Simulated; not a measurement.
The numbers below are computed, except where a source is named.
Cl2+, 15 electrons, occupied as [Ne] 3s2 3p3. Level of theory: scalar-relativistic Kohn-Sham, PBE, spin-unpolarised, spherical densities, point nucleus (a radial shooting solver on a logarithmic mesh with Libxc functionals).

Radial electron density D(r) = 4 pi r^2 rho(r):

r (bohr),D(r) (e/bohr)
0.003369,0.4309
0.004387,0.7028
0.005713,1.134
0.007439,1.806
0.009687,2.826
0.01261,4.320
0.01642,6.409
0.02139,9.149
0.02785,12.42
0.03597,15.71
0.04684,18.48
0.06099,19.66
0.07942,18.63
0.1034,15.93
0.1347,13.55
0.1753,13.75
0.2283,16.68
0.2973,19.26
0.384,17.85
0.5001,12.15
0.6512,6.155
0.8479,3.593
1.104,3.813
1.438,3.752
1.872,2.348
2.438,0.8680
3.174,0.1801
4.1,0.02001
5.339,0.0008524

D(r) has 3 maxima, at r = 0.0620, 0.314, 1.25 bohr, and minima at 0.152, 0.911 bohr, inside which lie 2.18, 10.39 electrons.

Time and hardware: the run behind this took 0.07 s on one thread (processor not recorded).
